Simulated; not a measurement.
Task: Am+, 94 electrons, occupied as [Hg] 5f7 6p4 7s1 7p2 (not the ground configuration). All-electron calculation, Dirac Kohn-Sham, PBEsol, spin-unpolarised, spherical densities, point nucleus; open shells fill j = l - 1/2 first. Program: a radial shooting solver on a logarithmic mesh with Libxc functionals. Some entries of the table are withheld. Estimate them.

| orbital | occ. | eigenvalue (eV) | <r> (bohr) | <1/r> (bohr^-1) |
|---|---|---|---|---|
| 1s1/2 | 2 | -125312.3 | 0.01299 | 130.7 |
| 2s1/2 | 2 | -23701.84 | 0.05372 | 33.24 |
| 2p1/2 | 2 | -22871.79 | 0.04333 | (1) |
| 2p3/2 | 4 | -18374.97 | 0.05398 | (2) |
| 3s1/2 | 2 | -6053.788 | 0.1401 | 12.03 |
| 3p1/2 | 2 | (3) | 0.1314 | 11.92 |
| 3p3/2 | 4 | (4) | 0.1505 | 9.414 |
| 3d3/2 | 4 | -4047.975 | 0.1295 | 9.320 |
| 3d5/2 | 6 | -3840.015 | 0.1351 | 8.833 |
| 4s1/2 | 2 | -1580.744 | 0.3037 | 5.160 |
| 4p1/2 | 2 | -1410.107 | (5) | 5.042 |
| 4p3/2 | 4 | -1133.163 | (6) | 4.182 |
| 4d3/2 | 4 | -864.6496 | 0.3342 | 4.006 |
| 4d5/2 | 6 | -814.3122 | 0.3452 | 3.835 |
| 4f5/2 | 6 | -460.7288 | 0.3314 | 3.581 |
| 4f7/2 | 8 | -447.2500 | 0.3367 | 3.516 |
| 5s1/2 | 2 | -366.1721 | 0.6266 | 2.312 |
| 5p1/2 | 2 | -298.3889 | 0.6496 | 2.197 |
| 5p3/2 | 4 | -230.2339 | 0.7298 | 1.873 |
| 5d3/2 | 4 | -131.6356 | 0.8100 | 1.651 |
| 5d5/2 | 6 | -121.5247 | 0.8382 | 1.584 |
| 6s1/2 | 2 | -65.6169 | 1.374 | 0.9741 |
| 6p1/2 | 2 | -45.6213 | 1.524 | 0.8675 |
| 6p3/2 | 2 | -34.2558 | 1.754 | 0.7360 |
| 5f5/2 | 6 | -17.8158 | 1.252 | 1.062 |
| 5f7/2 | 1 | -16.5839 | 1.288 | 1.033 |
| 7s1/2 | 1 | -12.5788 | 3.348 | (7) |
| 6d3/2 | 0 | -12.2879 | 2.511 | 0.5074 |
| 6d5/2 | 0 | -11.4233 | 2.628 | 0.4831 |
| 7p1/2 | 2 | -8.4428 | 3.967 | 0.3157 |
| 7p3/2 | 0 | -6.9659 | 4.472 | 0.2790 |

Result: 
(1) 2p1/2 <1/r> (bohr^-1): 33.09
(2) 2p3/2 <1/r> (bohr^-1): 23.65
(3) 3p1/2 eigenvalue (eV): -5677.876
(4) 3p3/2 eigenvalue (eV): -4632.914
(5) 4p1/2 <r> (bohr): 0.3015
(6) 4p3/2 <r> (bohr): 0.3389
(7) 7s1/2 <1/r> (bohr^-1): 0.3774

Cost: the calculation behind this needed 0.36 s of wall time on one thread (processor not recorded).
